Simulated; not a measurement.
Reactions of C2H6BNO (`BOC(=C)N`).

Isolated molecules relaxed with PBE0-D4/def2-TZVP; ΔE leaves out vibrations. CCSD(T)/CBS is the MP2 limit (def2-TZVPP, def2-QZVPP) plus CCSD(T) − MP2 in def2-TZVPP, frozen cores. This one scheme is used for every species. DFT in def2-TZVPP. B3LYP here is the variant with VWN-RPA as its local correlation; programs differ in this. For Ga, Se outer-core shells are correlated without core-valence functions, which leaves a few kJ/mol of doubt a bond. Scalar relativity is left out up to krypton. Each species was taken in one conformer, which may not be the lowest.

```tsv
reaction	CCSD(T)/CBS(def2) (eV)
`BOC(=C)N` + `BC(C)F` → `BC(B)(C)F` + `C=C(N)O`	?
`BOC(=C)N` + `CC[SeH]` → `B[Se]CC` + `C=C(N)O`	0.24
`BOC(=C)N` + `CC(=O)O` → `BOC(C)=O` + `C=C(N)O`	0.18
`BOC(=C)N` + H₂ → BH₃ + `C=C(N)O`	1.17
`BOC(=C)N` + `BN` → `BNB` + `C=C(N)O`	?
`BOC(=C)N` + CH₃OH → `BOC` + `C=C(N)O`	-0.26
`BOC(=C)N` + `[CH3][GaH2]` → `C=[C](N)[GaH][CH3]` + `BO`	-0.71
```

Problem. Fill in the missing values. (Estimate.)

Solution. Computed: `BOC(=C)N` + `BC(C)F` → `BC(B)(C)F` + `C=C(N)O`: +1.28 eV; `BOC(=C)N` + `BN` → `BNB` + `C=C(N)O`: +0.24 eV.

Largest T1 diagnostic: 0.015, for `BOC(C)=O`.

Wall-clock times of runs on species here: PBE0-D4/def2-TZVP vibrational analysis (13 runs), 0.15 s to 2.6 min each. They ran on 2 to 4 threads of various Arm Neoverse processors (where recorded). Some shared hosts; development build.
